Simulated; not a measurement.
Reaction (formal loss of a carbene): `[CH3][GeH]([CH3])[C]#N` → `[CH3][GeH2][C]#N` + `[CH2]` (triplet)

Isolated molecules relaxed with PBE0-D4/def2-TZVP; ΔE leaves out vibrations. CCSD(T)/CBS is the MP2 limit (def2-TZVPP, def2-QZVPP) plus CCSD(T) − MP2 in def2-TZVPP, frozen cores. This one scheme is used for every species. DFT in def2-TZVPP. Triplets are unrestricted, without spin–orbit coupling. For Ge outer-core shells are correlated without core-valence functions, which leaves a few kJ/mol of doubt a bond. Scalar relativity is left out up to krypton.

`[CH3][GeH]([CH3])[C]#N`:

```xyz
12

C     0.956    0.276   -1.425
Ge    0.086    0.480    0.301
C    -1.641   -0.406    0.406
C     1.235   -0.376    1.610
N     1.914   -0.906    2.374
H     1.943    0.738   -1.410
H     0.355    0.754   -2.201
H     1.066   -0.782   -1.665
H     0.007    1.951    0.738
H    -1.532   -1.465    0.167
H    -2.333    0.047   -0.305
H    -2.055   -0.312    1.410
```

`[CH3][GeH2][C]#N`:

Cartesian coordinates in Å:
```
C -0.412 0.499 1.142
Ge 0.456 0.286 -0.581
C 0.020 -1.477 -1.239
N -0.254 -2.533 -1.608
H -1.491 0.394 1.031
H -0.191 1.487 1.547
H -0.051 -0.259 1.837
H 1.985 0.335 -0.493
H -0.061 1.268 -1.638
```

`[CH2]` (triplet):

Z-matrix (Å, degrees):
```
C
H 1 1.079
H 1 1.079 2 134.9
```

| level | ΔE (kJ/mol) | difference from CCSD(T)/CBS |
| --- | --- | --- |
| BLYP-D4 | 463.3 | -10.6 |
| PBE0-D4 | 469.2 | -4.7 |
| ωB97X-V | 481.6 | 7.7 |
| ωB97M-V | 475.0 | 1.1 |
| B2PLYP | 463.2 | -10.7 |
| CAM-B3LYP | 461.3 | -12.6 |
| LC-ωPBE | 459.8 | -14.1 |
| RPA@PBE/def2-TZVPP | 455.5 | -18.4 |
| CCSD/def2-SVP | 436.0 | -37.9 |
| CCSD/def2-TZVPP | 452.3 | -21.6 |
| CCSD(T)/CBS | 473.9 | 0 |

Largest T1 diagnostic among the species: 0.012.

From BLYP to BHLYP (50 % exact exchange), in def2-TZVPP and without D4, ΔE moves by −5.2 kJ/mol. Leaving LDA and LC-ωPBE aside and taking each functional with its dispersion term where it has one, the values, not all of them listed here, spread over 35.1 kJ/mol, from r2SCAN0-D4 to ωB97X-V. LDA lies +68.4 kJ/mol from PBE without D4. In def2-TZVPP, CCSD(T) changes the Hartree–Fock value by +141.7 kJ/mol (the triples alone add +11.6 kJ/mol) and MP2 changes it by +157.7 kJ/mol.

CCSD(T)/CBS has its own doubt, a few kJ/mol and more with outer-core shells, so smaller differences from it don't rank the levels.

Wall times of runs on species here (3 to 12 atoms): LC-wPBE/def2-TZVPP single point, 0.55 s on 2 threads; PBE0-D4/def2-TZVPP single point (3 runs), 0.5 to 4.7 s each on 2 to 4 threads; B97M-V/def2-TZVPP single point (3 runs), 1.1 to 12 s each on 2 to 4 threads; CCSD(T)/def2-SVP single point (3 runs), 0.46 to 13 s each on 2 to 4 threads; MP2/def2-QZVPP single point (2 runs), 33 to 48 s each on 2 to 4 threads; PBE0-D4/def2-TZVP vibrational analysis (3 runs), 1.9 s to 4.5 min each on 2 to 4 threads. The processor was AMD EPYC 7R13 (where recorded). Some hosts were shared, so the times are rough. The program was a development build.
